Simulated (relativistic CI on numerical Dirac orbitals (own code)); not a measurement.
**Am XXXV: sensitivity of the levels to the model**

Base calculation: Dirac-Coulomb-Breit CI, orbitals from a KLI potential per configuration, a model potential for QED, unscaled Slater integrals.

Configuration list (outside the closed core [Kr]): 4d¹⁰4f¹⁴5s, 4d¹⁰4f¹⁴5p, 4d¹⁰4f¹⁴5d, 4d¹⁰4f¹³5s², 4d¹⁰4f¹⁴5f, 4d¹⁰4f¹²5s5p², 4d¹⁰4f¹³5s5p, 4d¹⁰4f¹³5p², 4d¹⁰4f¹⁴5g, 4d¹⁰4f¹²5s²5p, 4d¹⁰4f¹²5s5d², 4d¹⁰4f¹³5p5d, 4d¹⁰4f¹³5s5d, 4d¹⁰4f¹²5s²5d, 4d¹⁰4f¹⁴6s, 4d⁹4f¹⁴5s². Levels of other configurations are missing.

Variants: (1) configuration mixing switched off. Shifts of the energy above 4d¹⁰4f¹⁴5s ²S1/2, in eV, for the lowest level and the first level of each name with at least 55 % of one term (blank where a level changes its place among those of its configuration and J or its character, or is not in the variant):

| Level | Base | Δ(1) |
| --- | --- | --- |
| 4d¹⁰4f¹⁴5s ²S1/2 | 0.000 | 0.000 |
| 4d¹⁰4f¹⁴5p ²P°1/2 | 74.938 | -0.174 |
| 4d¹⁰4f¹⁴5p ²P°3/2 | 166.129 | -0.172 |
| 4d¹⁰4f¹³5s² ²F°7/2 | 188.000 | +0.919 |
| 4d¹⁰4f¹³5s² ²F°5/2 | 201.930 | +0.919 |
| 4d¹⁰4f¹³5s5p ⁴G5/2 | 268.116 | -0.010 |
| 4d¹⁰4f¹⁴5d ²D3/2 | 282.301 | -0.305 |
| 4d¹⁰4f¹⁴5d ²D5/2 | 299.061 | -0.154 |
| 4d¹⁰4f¹³5s5p ⁴G11/2 | 345.482 | +0.077 |
| 4d¹⁰4f¹³5s5p ²D3/2 | 347.011 | +0.106 |
| 4d¹⁰4f¹³5s5p ⁴F9/2 | 348.604 | +0.008 |
| 4d¹⁰4f¹³5s5p ⁴D1/2 | 358.051 | +0.123 |
| 4d¹⁰4f¹³5s5p ⁴D3/2 | 360.001 | +0.094 |
| 4d¹⁰4f¹³5s5p ²F5/2 | 374.341 | +0.965 |
| 4d¹⁰4f¹³5p² ⁴F°9/2 | 425.624 | -0.048 |
| 4d¹⁰4f¹³5p² ²H°11/2 | 427.076 | +1.896 |
| 4d¹⁰4f¹³5p² ²P°3/2 | 427.077 | +1.973 |
| 4d¹⁰4f¹³5p² ²D°5/2 | 428.184 | +1.777 |
| 4d¹⁰4f¹³5p² ²G°9/2 | 430.158 | +1.614 |
| 4d¹⁰4f¹³5p² ⁴F°3/2 | 438.452 | +0.123 |
| 4d¹⁰4f¹⁴5f ²F°5/2 | 440.297 | -0.060 |
| 4d¹⁰4f¹³5p² ²P°1/2 | 440.526 | +1.937 |

At this charge energies of transitions that change n are usually good to better than 1 %, and those within a shell (Δn = 0) to a few per cent.

Ionisation energy from one configuration of each of the two ions, the ground ones as tabulated or assumed: base 1266.77 eV. The NIST ASD value (theoretical) is 1280 ± 60 eV.

LS names give the leading component of a level, which can be under half, so a name can repeat, a term be missing and a line seem to break the LS rules.

Time and hardware: of two timed runs behind this, the shorter needed 4 s of wall time and the longer 4.2 s, on one thread (processor not recorded).
